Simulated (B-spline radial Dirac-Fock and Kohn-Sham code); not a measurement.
Kohn-Sham estimates against Dirac-Fock for the levels of Fm²⁺

System: fermium as Fm²⁺, 1s2 2s2 2p6 3s2 3p6 3d10 4s2 4p6 4d10 4f14 5s2 5p6 5d10 5f12 6s2 6p6.

The density-functional columns are spherical, spin-unpolarised Dirac-Kohn-Sham results without Breit or QED terms: −ε is minus the orbital energy of the initial state and ΔSCF the difference of two total energies. The reference in the last column comes from Dirac-Fock (average of configuration) total-energy differences with a finite nucleus, the Breit interaction including its frequency dependence, and self-energy and vacuum-polarisation corrections. All numbers are from a B-spline atomic structure program, in eV; a selection of levels is shown. For the 1s level of heavy atoms much of the gap between ΔSCF and the reference is the Breit and QED part, -991.4 eV here; for other levels the error of the functional can be larger.

```tsv
level	LDA −ε	LDA ΔSCF	PBE −ε	PBE ΔSCF	Dirac-Fock
1s	142050.4	142938.6	142151.5	143043.7	141939.0
2s	27422.7	27594.7	27440.2	27611.7	27604.1
2p1/2	26571.1	26800.7	26580.2	26809.8	26660.7
2p3/2	20731.0	20897.5	20734.1	20900.3	20886.0
3s	7110.6	7161.1	7115.2	7165.6	7234.3
3p1/2	6710.1	6765.8	6712.2	6767.8	6804.6
3p3/2	5335.5	5380.9	5336.1	5381.3	5434.6
3d3/2	4700.9	4756.6	4700.6	4756.3	4774.1
3d5/2	4436.5	4489.0	4436.1	4488.6	4513.7
4s	1904.4	1925.7	1906.5	1927.7	1978.1
4p1/2	1717.2	1738.7	1718.1	1739.6	1778.7
4p3/2	1343.8	1362.6	1344.6	1363.3	1403.7
4d3/2	1046.9	1066.0	1046.9	1066.0	1091.0
4d5/2	980.5	999.0	980.5	999.0	1024.4
5s	448.3	458.8	447.9	458.4	476.6
5p1/2	370.6	380.8	369.9	380.2	392.9
5p3/2	273.2	282.6	273.3	282.7	297.8
5d3/2	159.2	168.2	159.0	168.0	173.7
5d5/2	144.8	153.6	144.7	153.5	159.4
5f	19.75	27.12	19.47	26.84	23.38
6s	74.57	81.65	74.17	81.24	83.46
6p1/2	51.48	58.19	51.05	57.75	56.53
6p3/2	36.67	42.73	36.34	42.38	41.01
```

Q: Order the estimates of the K (1s) level by their distance from the Dirac-Fock value, nearest first.
A. PBE ΔSCF
B. LDA −ε
C. LDA ΔSCF
D. PBE −ε

A: B (111.4 eV), D (212.5 eV), C (999.6 eV), A (1104.6 eV).

An eigenvalue near the reference for a deep level is a cancellation of errors: it lacks relaxation, carries self-interaction and omits Breit and QED terms.

Values without a named source are computed, but for edge energies of neutral atoms, which are taken from tables.
